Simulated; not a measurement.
All-electron atom: Rf+ in [Rn] 5f14 6d1 7s2.

Calculated with a radial shooting solver on a logarithmic mesh with Libxc functionals: Dirac Kohn-Sham, PBE, spin-unpolarised, spherical densities, point nucleus; open shells fill j = l - 1/2 first.

Energy parts (eV):
| part | energy |
|---|---|
| total | -1055223.99 |
| kinetic | 1416157.92 |
| electron-nucleus | -2839264.56 |
| Hartree | 384390.62 |
| exchange-correlation | -16507.97 |

Orbitals (lengths in bohr, moments of r in powers of bohr; <r^-3> diverges for s and p1/2):
\begin{tabular}{lrrrrrr}
orbital & occ. & eigenvalue (eV) & <r^-3> & <1/r> & <r^4> & small-component weight \\ \hline
1s1/2 & 2 & -157793.1 & - & 158.3 & 9.753e-08 & 1.72e-01 \\
2s1/2 & 2 & -30961.92 & - & 41.24 & 0.00001235 & 4.17e-02 \\
2p1/2 & 2 & -29938.41 & - & 40.98 & 6.779e-06 & 4.18e-02 \\
2p3/2 & 4 & -22727.89 & 55700 & 26.31 & 0.00001647 & 3.32e-02 \\
3s1/2 & 2 & -8113.217 & - & 14.67 & 0.0004408 & 1.45e-02 \\
3p1/2 & 2 & -7654.460 & - & 14.52 & 0.0003658 & 1.45e-02 \\
3p3/2 & 4 & -5940.115 & 14600 & 10.61 & 0.0006949 & 1.19e-02 \\
3d3/2 & 4 & -5263.206 & 2630 & 10.51 & 0.0004256 & 1.18e-02 \\
3d5/2 & 6 & -4945.842 & 1863 & 9.847 & 0.0005053 & 1.12e-02 \\
4s1/2 & 2 & -2216.289 & - & 6.267 & 0.008466 & 5.51e-03 \\
4p1/2 & 2 & -2003.709 & - & 6.135 & 0.008380 & 5.40e-03 \\
4p3/2 & 4 & -1530.175 & 4121 & 4.802 & 0.01469 & 4.42e-03 \\
4d3/2 & 4 & -1208.654 & 715.3 & 4.632 & 0.01439 & 4.20e-03 \\
4d5/2 & 6 & -1127.010 & 490.4 & 4.396 & 0.01660 & 3.98e-03 \\
4f5/2 & 6 & -703.4670 & 129.6 & 4.168 & 0.01470 & 3.63e-03 \\
4f7/2 & 8 & -680.2702 & 119.0 & 4.079 & 0.01572 & 3.54e-03 \\
5s1/2 & 2 & -530.8182 & - & 2.859 & 0.1326 & 1.97e-03 \\
5p1/2 & 2 & -441.5186 & - & 2.738 & 0.1511 & 1.86e-03 \\
5p3/2 & 4 & -314.6809 & 1095 & 2.222 & 0.2689 & 1.47e-03 \\
5d3/2 & 4 & -187.5434 & 165.6 & 2.005 & 0.3956 & 1.24e-03 \\
5d5/2 & 6 & -169.0888 & 111.0 & 1.908 & 0.4660 & 1.16e-03 \\
5f5/2 & 6 & -26.8529 & 17.51 & 1.427 & 2.147 & 6.91e-04 \\
5f7/2 & 8 & -23.8706 & 15.56 & 1.383 & 2.515 & 6.56e-04 \\
6s1/2 & 2 & -85.1680 & - & 1.196 & 3.044 & 4.95e-04 \\
6p1/2 & 2 & -57.5652 & - & 1.069 & 4.730 & 4.03e-04 \\
6p3/2 & 4 & -37.0014 & 162.2 & 0.8441 & 10.67 & 2.69e-04 \\
6d3/2 & 1 & -9.9021 & 10.42 & 0.5430 & 79.37 & 1.07e-04 \\
6d5/2 & 0 & -8.8082 & 6.313 & 0.5025 & 106.8 & 9.10e-05 \\
7s1/2 & 2 & -12.4062 & - & 0.4150 & 160.3 & 6.54e-05 \\
\end{tabular}

The highest occupied level is 6d3/2 at -9.902 eV. Summed over all electrons, <r^2> = 71.25 bohr^2, which gives a Langevin (diamagnetic) susceptibility term of -56.4 x 10^-6 cm^3/mol. The density falls to 0.001 e/bohr^3 at r = 4.55 bohr.

Run time: the run behind this took 0.27 s (wall time) on one thread (processor not recorded).
